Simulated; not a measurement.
## Nudged elastic band run: C$_{2}$H$_{9}$BNOSb

input.yaml

```yaml
crystal:
  periodic: [false, false, false]
  atoms:
    - { symbol: B, position_ang: [0.658228, 0.037212, -1.341811] }
    - { symbol: C, position_ang: [1.41217, -0.706997, -0.096153] }
    - { symbol: C, position_ang: [0.070726, -0.788625, 0.621819] }
    - { symbol: "N", position_ang: [-0.194279, 0.123154, 1.69372] }
    - { symbol: O, position_ang: [-0.731837, -0.379935, -0.525903] }
    - { symbol: Sb, position_ang: [-2.383242, 0.783346, -0.084288] }
    - { symbol: H, position_ang: [0.717378, 1.26103, -1.368513] }
    - { symbol: H, position_ang: [0.645072, -0.498094, -2.435995] }
    - { symbol: H, position_ang: [2.165707, -0.139753, 0.470578] }
    - { symbol: H, position_ang: [1.818758, -1.702673, -0.322378] }
    - { symbol: H, position_ang: [-0.259998, -1.795741, 0.928826] }
    - { symbol: H, position_ang: [0.483028, 0.882176, 1.737397] }
    - { symbol: H, position_ang: [-0.259572, -0.32409, 2.602585] }
    - { symbol: H, position_ang: [-2.617175, 0.915178, -1.786057] }
    - { symbol: H, position_ang: [-1.546563, 2.282912, -0.064327] }
basis:
  gaussian: { orbitals: def2-SVP }
hamiltonian:
  xc: pbe0
neb:
  order_check: false
  images: 7
  f_tol: 0.03
  max_iterations: 17
  final_atoms:
    - { symbol: B, position_ang: [0.60282965, -0.07682577, -1.42983085] }
    - { symbol: C, position_ang: [1.41219489, -0.56041016, -0.09080407] }
    - { symbol: C, position_ang: [0.07727818, -0.7869713, 0.60252495] }
    - { symbol: "N", position_ang: [-0.25316711, -0.005991, 1.75267762] }
    - { symbol: O, position_ang: [-0.75733122, -0.35242895, -0.51917901] }
    - { symbol: Sb, position_ang: [-2.30517775, 0.92939942, -0.05234555] }
    - { symbol: H, position_ang: [0.64369631, 1.11120119, -1.71858304] }
    - { symbol: H, position_ang: [0.57199185, -0.83604358, -2.38349897] }
    - { symbol: H, position_ang: [2.01061846, 0.21553917, 0.41280388] }
    - { symbol: H, position_ang: [2.01651573, -1.47467426, -0.16669129] }
    - { symbol: H, position_ang: [-0.17210484, -1.84409608, 0.79243574] }
    - { symbol: H, position_ang: [-0.47450812, -0.5486858, 2.58085643] }
    - { symbol: H, position_ang: [0.44913358, 0.69463975, 1.97534284] }
    - { symbol: H, position_ang: [-2.5029865, 1.13413803, -1.75125624] }
    - { symbol: H, position_ang: [-1.34058213, 2.35030934, 0.02504756] }
  initial_path:
    images:
      - { positions_ang: [[0.658228, 0.037212, -1.341811], [1.41217, -0.706997, -0.096153], [0.070726, -0.788625, 0.621819], [-0.194279, 0.123154, 1.69372], [-0.731837, -0.379935, -0.525903], [-2.383242, 0.783346, -0.084288], [0.717378, 1.26103, -1.368513], [0.645072, -0.498094, -2.435995], [2.165707, -0.139753, 0.470578], [1.818758, -1.702673, -0.322378], [-0.259998, -1.795741, 0.928826], [0.483028, 0.882176, 1.737397], [-0.259572, -0.32409, 2.602585], [-2.617175, 0.915178, -1.786057], [-1.546563, 2.282912, -0.064327]] }
      - { positions_ang: [[0.8155635, -0.03261291, -1.43514498], [1.39021384, -0.62619331, -0.10792318], [0.03140076, -0.66534635, 0.59239601], [-0.10741192, -0.04313583, 1.75906613], [-0.69303346, -0.03766719, -0.31846054], [-2.44227435, 0.81757165, 0.00627218], [0.99633481, 1.1202749, -1.58748885], [0.64325577, -0.60609823, -2.42093237], [2.12310464, -0.00075488, 0.43303734], [1.81042746, -1.62069287, -0.22057852], [-0.3735308, -1.61823672, 0.71724336], [0.57269902, 0.33594692, 1.83244432], [-0.32589221, -0.18896685, 2.57603627], [-2.62047514, 0.76392259, -1.67934664], [-1.84198089, 2.35108908, -0.11712053]] }
      - { positions_ang: [[0.972899, -0.10243782, -1.52847895], [1.36825768, -0.54538962, -0.11969336], [-0.00792449, -0.54206769, 0.56297302], [-0.02054484, -0.20942566, 1.82441226], [-0.65422992, 0.30460062, -0.11101809], [-2.50130671, 0.8517973, 0.09683236], [1.27529161, 0.97951979, -1.80646471], [0.64143953, -0.71410246, -2.40586974], [2.08050229, 0.13824323, 0.39549669], [1.80209691, -1.53871274, -0.11877905], [-0.4870636, -1.44073243, 0.50566073], [0.66237003, -0.21028215, 1.92749165], [-0.39221242, -0.05384371, 2.54948754], [-2.62377529, 0.61266717, -1.57263628], [-2.13739878, 2.41926616, -0.16991405]] }
      - { positions_ang: [[1.1302345, -0.17226273, -1.62181293], [1.34630152, -0.46458593, -0.13146355], [-0.04724973, -0.41878904, 0.53355002], [0.06632224, -0.37571549, 1.88975839], [-0.61542639, 0.64686843, 0.09642437], [-2.56033906, 0.88602295, 0.18739254], [1.55424842, 0.83876469, -2.02544056], [0.6396233, -0.82210669, -2.39080711], [2.03789993, 0.27724135, 0.35795603], [1.79376637, -1.45673261, -0.01697957], [-0.6005964, -1.26322815, 0.29407809], [0.75204105, -0.75651123, 2.02253897], [-0.45853263, 0.08127944, 2.52293881], [-2.62707543, 0.46141176, -1.46592592], [-2.43281667, 2.48744324, -0.22270758]] }
      - { positions_ang: [[1.28756999, -0.24208763, -1.7151469], [1.32434535, -0.38378224, -0.14323373], [-0.08657498, -0.29551038, 0.50412703], [0.15318932, -0.54200532, 1.95510451], [-0.57662285, 0.98913623, 0.30386682], [-2.61937141, 0.9202486, 0.27795272], [1.83320522, 0.69800959, -2.24441642], [0.63780706, -0.93011092, -2.37574448], [1.99529757, 0.41623946, 0.32041538], [1.78543583, -1.37475248, 0.0848199], [-0.7141292, -1.08572386, 0.08249545], [0.84171206, -1.3027403, 2.11758629], [-0.52485284, 0.21640258, 2.49639007], [-2.63037558, 0.31015635, -1.35921556], [-2.72823456, 2.55562032, -0.27550111]] }
      - { positions_ang: [[1.11638491, -0.20077217, -1.64381789], [1.34630774, -0.42793922, -0.13012631], [-0.04561169, -0.41837561, 0.52872651], [0.05160021, -0.40800174, 1.90449779], [-0.62179994, 0.65374494, 0.09810536], [-2.540823, 0.92253631, 0.19537815], [1.53582799, 0.80130749, -2.11295807], [0.62135326, -0.90659408, -2.3776831], [1.99912779, 0.36606439, 0.3435125], [1.8432058, -1.39973292, 0.02194211], [-0.57862311, -1.27531692, 0.25998053], [0.51265702, -1.11422668, 2.23340383], [-0.28135624, 0.33596187, 2.36612827], [-2.59852831, 0.51615177, -1.45722573], [-2.38132145, 2.50429257, -0.20036394]] }
      - { positions_ang: [[0.94519982, -0.1594567, -1.57248888], [1.36827012, -0.4720962, -0.1170189], [-0.0046484, -0.54124084, 0.55332599], [-0.04998889, -0.27399816, 1.85389107], [-0.66697703, 0.31835364, -0.10765609], [-2.46227458, 0.92482401, 0.11280359], [1.23845077, 0.90460539, -1.98149973], [0.60489946, -0.88307725, -2.37962173], [2.00295802, 0.31588932, 0.36660963], [1.90097578, -1.42471337, -0.04093569], [-0.44311702, -1.46490997, 0.4374656], [0.18360197, -0.92571305, 2.34922136], [-0.03785963, 0.45552117, 2.23586646], [-2.56668104, 0.72214719, -1.5552359], [-2.03440834, 2.45296483, -0.12522677]] }
      - { positions_ang: [[0.77401474, -0.11814123, -1.50115987], [1.39023251, -0.51625318, -0.10391148], [0.03631489, -0.66410607, 0.57792547], [-0.151578, -0.13999458, 1.80328435], [-0.71215413, -0.01703766, -0.31341755], [-2.38372616, 0.92711171, 0.03022902], [0.94107354, 1.00790329, -1.85004138], [0.58844566, -0.85956041, -2.38156035], [2.00678824, 0.26571424, 0.38970675], [1.95874575, -1.44969382, -0.10381349], [-0.30761093, -1.65450303, 0.61495067], [-0.14545307, -0.73719943, 2.46503889], [0.20563698, 0.57508046, 2.10560465], [-2.53483377, 0.92814261, -1.65324607], [-1.68749524, 2.40163708, -0.05008961]] }
      - { positions_ang: [[0.60282965, -0.07682577, -1.42983085], [1.41219489, -0.56041016, -0.09080407], [0.07727818, -0.7869713, 0.60252495], [-0.25316711, -0.005991, 1.75267762], [-0.75733122, -0.35242895, -0.51917901], [-2.30517775, 0.92939942, -0.05234555], [0.64369631, 1.11120119, -1.71858304], [0.57199185, -0.83604358, -2.38349897], [2.01061846, 0.21553917, 0.41280388], [2.01651573, -1.47467426, -0.16669129], [-0.17210484, -1.84409608, 0.79243574], [-0.47450812, -0.5486858, 2.58085643], [0.44913358, 0.69463975, 1.97534284], [-2.5029865, 1.13413803, -1.75125624], [-1.34058213, 2.35030934, 0.02504756]] }
```

Run as:

```bash
$ dft run input.yaml --threads 2 --pin off --max-ram 3072MiB --backend cpu --events-out ev --progress --plain --runs-dir out
```

Output, in part (warnings, iteration lines):

```
NEB end point (image 0): max|allowed force component| = 8.591e-3 eV/Å (the criterion of neb.relax_end_points is 1.000e-2)
NEB end point (image 8): max|allowed force component| = 8.162e-3 eV/Å (the criterion of neb.relax_end_points is 1.000e-2)
NEB iter   1: max|band force component| = 4.596e1 eV/Å  barrier→ = 9.9261 eV  barrier← = 9.9225 eV  Δτ_max = 0.2000 Å  (252 SCF iters)
NEB iter   2: max|band force component| = 9.506e0 eV/Å  barrier→ = 3.9915 eV  barrier← = 3.9879 eV  Δτ_max = 0.1991 Å  (212 SCF iters)
NEB iter   3: max|band force component| = 3.488e0 eV/Å  barrier→ = 1.7000 eV  barrier← = 1.6964 eV  Δτ_max = 0.1960 Å  (213 SCF iters)
NEB iter   4: max|band force component| = 1.489e0 eV/Å  barrier→ = 1.0001 eV  barrier← = 0.9965 eV  Δτ_max = 0.1925 Å  (212 SCF iters)
NEB iter   5: max|band force component| = 1.376e0 eV/Å  barrier→ = 0.9503 eV  barrier← = 0.9467 eV  Δτ_max = 0.1784 Å  (212 SCF iters)
NEB iter   6: max|band force component| = 5.801e-1 eV/Å  barrier→ = 0.8662 eV  barrier← = 0.8626 eV  Δτ_max = 0.2000 Å  (212 SCF iters)
NEB iter   7: max|band force component| = 2.561e0 eV/Å  barrier→ = 0.6895 eV  barrier← = 0.6859 eV  Δτ_max = 0.1008 Å  (217 SCF iters)
NEB iter   8: max|band force component| = 8.618e-1 eV/Å  barrier→ = 0.5712 eV  barrier← = 0.5676 eV  Δτ_max = 0.2000 Å  (215 SCF iters)
NEB iter   9: max|band force component| = 7.587e-1 eV/Å  barrier→ = 0.5610 eV  barrier← = 0.5574 eV  Δτ_max = 0.1208 Å  (212 SCF iters)
NEB iter  10: max|band force component| = 4.146e-1 eV/Å  barrier→ = 0.4737 eV  barrier← = 0.4701 eV  CI = image 5  Δτ_max = 0.2000 Å  (217 SCF iters)
NEB iter  11: max|band force component| = 2.350e0 eV/Å  barrier→ = 0.5827 eV  barrier← = 0.5791 eV  CI = image 2  Δτ_max = 0.1002 Å  (210 SCF iters)
NEB iter  12: max|band force component| = 2.447e0 eV/Å  barrier→ = 0.4834 eV  barrier← = 0.4798 eV  CI = image 5  Δτ_max = 0.1998 Å  (214 SCF iters)
NEB iter  13: max|band force component| = 3.365e-1 eV/Å  barrier→ = 0.4840 eV  barrier← = 0.4804 eV  CI = image 5  Δτ_max = 0.1914 Å  (211 SCF iters)
NEB iter  14: max|band force component| = 4.129e-1 eV/Å  barrier→ = 0.4739 eV  barrier← = 0.4703 eV  CI = image 5  Δτ_max = 0.0981 Å  (216 SCF iters)
NEB iter  15: max|band force component| = 3.414e-1 eV/Å  barrier→ = 0.4676 eV  barrier← = 0.4640 eV  CI = image 5  Δτ_max = 0.0968 Å  (207 SCF iters)
NEB iter  16: max|band force component| = 2.823e-1 eV/Å  barrier→ = 0.4651 eV  barrier← = 0.4615 eV  CI = image 5  Δτ_max = 0.0961 Å  (207 SCF iters)
NEB iter  17: max|band force component| = 1.966e-1 eV/Å  barrier→ = 0.4637 eV  barrier← = 0.4601 eV  CI = image 5  Δτ_max = 0.0970 Å  (215 SCF iters)
Error: NEB band did not converge after 17 iterations: max|band force component| = 1.97e-1 eV/Å (threshold 3.0e-2); raise `neb.max_iterations` in a new run, which can start from the last band evaluated (`neb.initial_path`, with `crystal.atoms` and `neb.final_atoms` set to its first and last images), …
```

The run ended unconverged. The band didn't meet its force threshold, so its energies are provisional: the largest band force was still 0.20 eV/Å, and over the last iterations the top stayed at 0.47 eV.

Final band (atoms are numbered from 1 in the order of the input):

```
image  path coordinate (Å)  energy (kcal/mol)  height of N4 over the plane of its neighbours (Å)
    0                 0.00                0.0                                              -0.33
    1                 1.25                2.5                                              -0.29
    2                 2.49                2.4                                               0.28
    3                 3.74                4.6                                               0.36
    4                 4.96                6.0                                              -0.12
    5                 6.18               10.7                                               0.41
    6                 7.41                4.3                                               0.38
    7                 8.64                1.6                                               0.34
    8                 9.87                0.1                                               0.31
```

Time of the run: 14 min on 2 threads of Intel(R) Xeon(R) Platinum 8488C (Sapphire Rapids), with other jobs on the host, peak memory 0.47 GiB.
